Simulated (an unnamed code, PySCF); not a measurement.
This PySCF input computes a B3LYP/def2-TZVPD energy:

```python
from pyscf import gto, scf, dft

mol = gto.M(
    atom='''
    Sb   -0.00000000   -0.00000000   -0.29060480
    F     0.00000000    0.00000000    1.64676052
    ''',
    basis='def2-tzvpd',
    ecp='def2-tzvp',
    charge=0,
    spin=2,
    symmetry='C2v',
    verbose=4,
)

mf = dft.UKS(mol, xc='b3lyp').density_fit(auxbasis='def2-universal-jkfit')
mf.grids.level = 3
mf.conv_tol = 1e-9
mf.max_cycle = 100
mf.max_memory = 1500
mf.kernel()
if not mf.converged:
    mf = mf.newton()
    mf.kernel(mf.make_rdm1())
mf.analyze()
```

### Question
Write the same calculation for the unnamed code and say what it gives.

### Answer

Unnamed-code input:
```yaml
crystal:
  periodic: [false, false, false]
  atoms:
    - {symbol: Sb, position_ang: [-0.00000000, -0.00000000, -0.29060480]}
    - {symbol: F, position_ang: [0.00000000, 0.00000000, 1.64676052]}
basis:
  gaussian:
    orbitals: def2-TZVPD
hamiltonian:
  xc: {name: B3LYP}
magnetization: {spin_polarized: true, initial_magnetization: 2}
output: {forces: true}
```
It gives -340.22191 Eh, and PySCF -340.22193 Eh, a difference of 0.02 mEh, from the treatment of integrals and grids.
